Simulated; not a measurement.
Ideal-gas functions of `O[SiH]1[NH][AlH]1` at 298.15 K and 1 bar, from a frequency run at PBE0-D4/def2-TZVP.

Molar mass 89.11 g/mol, point group C1 (symmetry number 1), electronic degeneracy 1, moments of inertia 41.705, 174.873, 187.565 u Å². Harmonic wavenumbers (cm⁻¹, unscaled): 159, 204, 284, 404, 431, 489, 623, 652, 710, 784, 849, 895, 949, 968, 1929, 2145, 3582, 3915.

Use S(trans) = R[1.5 ln M + 2.5 ln T − 1.1517]; rotational temperatures θ = 24.2544 K / I; S(rot) = R[ln(√π/σ · √(T³/θAθBθC)) + 1.5]; for each mode x = 1.438777 ν̃/T, S = R[x/(eˣ − 1) − ln(1 − e⁻ˣ)] and H = RT x/(eˣ − 1); 1 cm⁻¹ = 0.0119627 kJ/mol; R = 8.31446 J/(mol·K).

**Question.** By hand: the entropy, in J/(mol·K).

**Answer.** Translation 164.9. Rotation: θ = 0.5816, 0.1387, 0.1293 K, giving 107.3. Vibration, mode by mode: 10.72, 8.77, 6.32, 3.97, 3.58, 2.87, 1.72, 1.54, 1.23, 0.92, 0.72, 0.60, 0.48, 0.45, 0.01, 0.00, 0.00, 0.00, in all 43.9. Electronic 0.0. Sum 316.1 J/(mol·K).

**Question.** By hand: H − E and G − E in kJ/mol, counted from the electronic energy.

**Answer.** Zero-point energy ½ × 19972 × 0.0119627 = 119.5; thermal vibration 8.2; translation, rotation and pV give 4 RT = 9.9. H − E = 137.6 kJ/mol, and G − E = 137.6 − 298.15 × 316.1/1000 = 43.4 kJ/mol.

Vibration gives 14 % of the entropy. The sum counts one conformer and one mirror image; others add a mixing term.

Wall-clock times of runs on this molecule (8 atoms): PBE0-D4/def2-TZVP relaxation, 25 s; PBE0-D4/def2-TZVP vibrational analysis, 89 s. They ran on 2 threads of Arm Neoverse V2. The hosts were shared, and the program was a development build.
